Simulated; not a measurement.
Born–Oppenheimer molecular dynamics of Cl2H3Sn (6 atoms, charge 0, multiplicity 2). It starts at the highest image of a converged band, a first-order saddle point between two minima.

These are results of UKS PBE0-D4/def2-SVP, not measurements.

```json
{
  "ensemble": "NVE (velocity Verlet)",
  "time step": "0.5 fs",
  "steps asked": "200",
  "starting velocities drawn for": "300 K",
  "seed": "9617"
}
```

First frame:

```xyz
6
Properties=species:S:1:pos:R:3
Sn 0.014 -0.021 0.037
Cl -0.022 0.045 2.502
H 1.641 0.070 -0.484
Cl -1.090 1.887 -0.777
H -0.880 -1.385 -0.477
H 0.023 -0.050 4.227
```

Problem. What does the run give?

Solution. The run went to its last step.

```json
{
  "steps done": "200",
  "time covered": "100 fs",
  "mean temperature over the second half": "614 K",
  "spread of the potential energy over the second half": "4.8 meV per atom",
  "mean potential energy of the second half above the start": "-27.1 meV per atom"
}
```

The conserved energy stayed within 0.032 meV per atom of its start (net change 0.0032 meV per atom), so the integration is sound. The kinetic energy rose, since the run started high on the potential surface and went downhill. It ends in pieces (Cl2H2Sn + H), so much of that is their flight and rotation, not heat. A run of 0.1 ps of so small a system gives no equilibrium averages.

Problem. What happens to the structure?

Solution. Between its relaxed ends the band would form Cl2–H6 and break Sn1–Cl2. These pairs go: Cl2–H6 1.73 → 7.93 Å, Sn1–Cl2 2.47 → 2.45 Å. In the last frame they stand as before the step (other bonds may differ from the relaxed reactants and products). It ends as Cl2H2Sn + H. Pairs count as bonded within 1.25 times the sum of covalent radii (0.12 Å more for H–H). This is one draw of velocities; another would differ in detail.

Problem. How do temperature and energy run in time?

Solution. 
```
time (fs)  T (K)  potential energy less start (eV)  conserved less start (meV/atom)
        0    300                             0.000                             0.00
        3    270                             0.016                             0.02
        6    290                             0.005                             0.02
        9    341                            -0.021                             0.01
       12    376                            -0.039                             0.03
       15    483                            -0.094                             0.01
       18    577                            -0.143                             0.00
       21    614                            -0.162                             0.02
       24    697                            -0.205                             0.00
       27    713                            -0.214                             0.01
       30    705                            -0.209                             0.02
       33    739                            -0.227                             0.00
       36    705                            -0.210                             0.01
       39    673                            -0.193                             0.02
       42    674                            -0.194                             0.00
       45    608                            -0.159                             0.02
       48    583                            -0.146                             0.02
       51    585                            -0.147                             0.00
       54    542                            -0.125                             0.03
       57    576                            -0.143                             0.01
       60    614                            -0.162                             0.01
       63    625                            -0.168                             0.02
       66    692                            -0.203                             0.00
       69    717                            -0.216                             0.00
       72    691                            -0.202                             0.02
       75    706                            -0.210                             0.00
       78    650                            -0.181                             0.01
       81    600                            -0.155                             0.02
       84    604                            -0.157                             0.00
       87    562                            -0.135                             0.02
       90    565                            -0.137                             0.01
       93    587                            -0.149                             0.00
       96    554                            -0.131                             0.02
       99    570                            -0.140                             0.01
```

Time of the run: 9.8 min on 2 threads of Arm Neoverse V2, with other jobs on the host, peak memory 0.22 GiB.
